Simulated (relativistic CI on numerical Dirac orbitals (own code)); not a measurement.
Md³⁺: 5f valence photoemission

Computed with this model: Dirac-Coulomb-Breit CI, orbitals from a KLI potential per configuration, model QED (radiative potential, 1s self-energy scaled to tabulated hydrogen-like ionisation energies), valence Slater integrals scaled by 0.8, multiplet model of photoemission in the sudden approximation; configurations [Rn] 5f12 → [Rn] 5f11; 300 K; Lorentzian 0.28 eV and Gaussian 0.3 eV FWHM. Energies are those of the free ion, without screening or charge transfer. The energies are binding energies and can lie tens of eV above those of solids. S is read from ⟨S²⟩ = S(S + 1).

Field parameters in Wybourne normalisation; cubic f-shell fields have B⁴₄ = √(5/14) B⁴₀ and B⁶₄ = −√(7/2) B⁶₀. The field is a parameter set, without covalency.

free ion: ground-state S = 0.98, centroid 40.82 eV. Peaks (eV, height): 38.2 (100), 39.7 (66), 41.4 (55), 41.9 (79), 43.3 (76).

D3d, B20 = 4580, B40 = 2130, B43 = 2190, B60 = 440, B63 = -1770, B66 = 710 cm⁻¹: ground-state S = 0.97, centroid 40.83 eV. Peaks (eV, height): 38.3 (100), 39.7 (61), 41.9 (74), 43.3 (66).

Oh, B40 = 3810, B60 = 790 cm⁻¹: ground-state S = 0.97, centroid 40.82 eV. Peaks (eV, height): 38.3 (100), 39.7 (65), 41.9 (77), 43.4 (66).

Oh, B40 = -6740, B60 = -1950 cm⁻¹: ground-state S = 0.98, centroid 40.83 eV. Peaks (eV, height): 38.3 (100), 39.8 (69), 41.9 (79), 43.4 (68).

D4h, B20 = 6090, B40 = 180, B44 = -750, B60 = -700, B64 = 2150 cm⁻¹: ground-state S = 0.97, centroid 40.83 eV. Peaks (eV, height): 38.4 (100), 39.8 (58), 41.9 (72), 43.3 (62).

D3h, B20 = 2470, B40 = -1550, B60 = -1310, B66 = 1120 cm⁻¹: ground-state S = 0.98, centroid 40.82 eV. Peaks (eV, height): 38.3 (100), 39.7 (60), 41.9 (75), 43.3 (72).

Strongest unbroadened transitions for D3d, B20 = 4580, B40 = 2130, B43 = 2190, B60 = 440, B63 = -1770, B66 = 710 cm⁻¹:

```
Energy (eV)  Relative strength
      38.25               44.9
      38.26              100.0
      38.28               86.4
      38.33               59.1
      38.37               96.6
      38.38               73.7
      38.39               57.9
      39.45               52.9
      39.51               53.3
      39.78               54.8
      39.79               46.8
      40.14               41.6
      41.85               67.7
      41.88               38.4
      41.91               51.9
      42.20               42.2
      43.29               69.5
      43.30               61.2
```
